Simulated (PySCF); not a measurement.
## XPS shifts beside NMR shieldings

Compound: 2,3-difluoropyridine, C5H3F2N.
Bonds: F1–C2, C2–C3 (aromatic), C3–C4 (aromatic), C4–C5 (aromatic), C5–N6 (aromatic), N6–C7 (aromatic), C7–F8, C2–C7 (aromatic). Hydrogens: H9 on C3; H10 on C4; H11 on C5.

Binding energies: delta-SCF UKS SCAN, pcX-2 on the ionised atom, pcseg-1 elsewhere, spin-free X2C (PySCF). Shieldings: GIAO PBE/pcSseg-2, non-relativistic, same geometry.

```
atom  C 1s (eV)
  C2     293.50
  C3     291.58
  C4     291.19
  C5     291.85
  C7     294.10
```

Q: What are the absolute isotropic shieldings of these atoms?

A: 
```csv
atom,environment,C 1s (eV),isotropic shielding (ppm)
C4,aromatic CH carbon,291.19,50.7
C3,aromatic CH carbon,291.58,48.0
C5,aromatic CH next to a ring nitrogen,291.85,30.9
C2,aromatic C–F carbon,293.50,21.6
C7,aromatic C–F carbon,294.10,17.5
```

Q: Among the listed atoms, is the one with the highest binding energy also the least shielded?

A: Yes: C7 has both (294.10 eV, 17.5 ppm).

By binding energy: C4 < C3 < C5 < C2 < C7. By shielding: C7 < C2 < C5 < C3 < C4.

Geometry: PBE0-D3(BJ)/def2-SVP; no solvent, vibrations or thermal averaging.

Time and hardware: two timed runs behind this (inputs of 11 atoms) took 59 s of wall time each, on one thread (processor not recorded). Of these: PBE/pcSseg-2 NMR shielding, 59 s.
